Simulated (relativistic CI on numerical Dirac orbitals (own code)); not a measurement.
# What each ingredient does to the levels of Pa⁵³⁺

Base calculation: Dirac-Coulomb-Breit CI, separate exchange-only KLI orbitals for each configuration, model QED, unscaled Slater integrals.

Configuration list (outside the closed core [Ar] 3d10): 4s²4p⁶4d², 4s²4p⁶4d4f, 4s²4p⁵4d³, 4s²4p⁵4d²4f, 4s4p⁶4d³, 4s4p⁶4d²4f, 4s²4p⁶4f5s, 4s²4p⁶4d5s, 4s²4p⁶4d5p, 4s²4p⁶4f², 4s²4p⁵4f³, 4s4p⁶4f³, 4s²4p⁶4f5p, 4s²4p⁵4f²5p, 4s4p⁶4f²5p. Double excitations out of closed p, d and f shells are left out; levels of such configurations are missing from the list, as are those of other unlisted configurations, and high levels can miss mixing partners.

Variants: (1) only the first 3 configurations; (2) non-relativistic limit. Shifts of the energy above 4s²4p⁶4d² ³F2, in cm⁻¹, for the lowest level and the first level of each name with at least 55 % of one term (blank where a level changes its place among those of its configuration and J or its character, or is not in the variant):

```
          Level     Base    Δ(1)      Δ(2)
  4s²4p⁶4d² ³F2        0       0         0
  4s²4p⁶4d² ³P0   100323   +1141    -43811
  4s²4p⁶4d² ³F3   440170     -66   -440170
  4s²4p⁶4d² ³P1   500252   +3007   -443740
  4s²4p⁶4d² ¹G4   501456   +1814          
  4s²4p⁶4d² ³F4   915721    +902          
  4s²4p⁶4d² ¹S0  1058979   -2497   -840379
4s²4p⁶4d4f ³H°4  2579335  -26970          
 4s²4p⁵4d³ ³P°1  2724870  -27510          
 4s²4p⁵4d³ ³I°7  2731461  -23765  -1000179
```

At this charge energies of transitions that change n are usually good to better than 1 %, and those within a shell (Δn = 0) to a few per cent.

Ionisation energy from the two ground configurations alone: base 3119.27 eV. The NIST ASD value (theoretical) is 3119 eV.

LS names give the leading component of a level, which can be under half, so a name can repeat, a term be missing and a line seem to break the LS rules.

Cost: 3 timed runs behind this needed 0.24 to 1.4 s of wall time each, on one thread of Arm Neoverse V1. The hosts were shared with other jobs, which can slow a run.
